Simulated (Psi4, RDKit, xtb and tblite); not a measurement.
Two geometries of SMILES C[Si](C)(C)[SiH2][SiH2]C(=O)O, relaxed at GFN2-xTB with one dihedral held; other torsions can differ between them too.

Structure A

```
23

C      2.8290     1.2484    -0.0960
Si     0.9857     0.7356    -0.1964
C     -0.0823     2.3162    -0.1810
C      0.7152    -0.1755    -1.8531
Si     0.4276    -0.6831     1.5871
Si    -1.2252    -2.2459     1.1533
C     -2.5990    -1.2739     0.2413
O     -2.4322    -0.2151    -0.3229
O     -3.7936    -1.8667     0.2793
H      3.0404     1.7739     0.8304
H      3.4801     0.3802    -0.1329
H      3.1112     1.9036    -0.9156
H      0.0349     2.8719     0.7452
H     -1.1301     2.0518    -0.2803
H      0.1684     2.9847    -1.0004
H      1.2649    -1.1120    -1.8942
H     -0.3380    -0.4023    -1.9856
H      1.0293     0.4259    -2.7016
H      1.5959    -1.4425     2.0775
H      0.0308     0.0830     2.7857
H     -1.9496    -2.9649     2.2076
H     -0.8526    -3.2842     0.1800
H     -4.4639    -1.3464    -0.1995
```

Structure B

```
23

C      2.7932     1.3665    -0.0290
Si     1.0154     0.6789    -0.2079
C     -0.2097     2.1427    -0.2014
C      0.8671    -0.2202    -1.8846
Si     0.4971    -0.8136     1.5278
Si    -1.2570    -2.2563     1.0526
C     -2.6359    -1.1491     0.3350
O     -2.5266    -0.4720    -0.6623
O     -3.7545    -1.1396     1.0687
H      2.9165     1.8999     0.9088
H      3.5254     0.5648    -0.0461
H      3.0426     2.0544    -0.8324
H     -0.2373     2.6442     0.7621
H     -1.2113     1.7852    -0.4201
H      0.0417     2.8869    -0.9521
H      1.5018    -1.1009    -1.9298
H     -0.1582    -0.5400    -2.0451
H      1.1422     0.4244    -2.7150
H      1.6438    -1.6529     1.9247
H      0.1799    -0.0995     2.7815
H     -1.9296    -3.0286     2.1017
H     -0.9590    -3.2012    -0.0318
H     -4.4249    -0.5490     0.6816
```

Task: Which is lower in energy at the level PBE0-D3(BJ)/def2-SVP // GFN2-xTB in Psi4 1.11, and by how much?

Result: B is lower, by 0.46 kcal/mol (dihedral Si5–Si6–C7–O8: 20° in A, 60° in B).

E(B) − E(A) in kcal/mol at the other levels, on the same two geometries: GFN2-xTB (xtb and tblite) -0.09; MMFF94 // GFN2-xTB (RDKit) -1.21; PBE0/def2-SVP // GFN2-xTB (Psi4) -0.44.
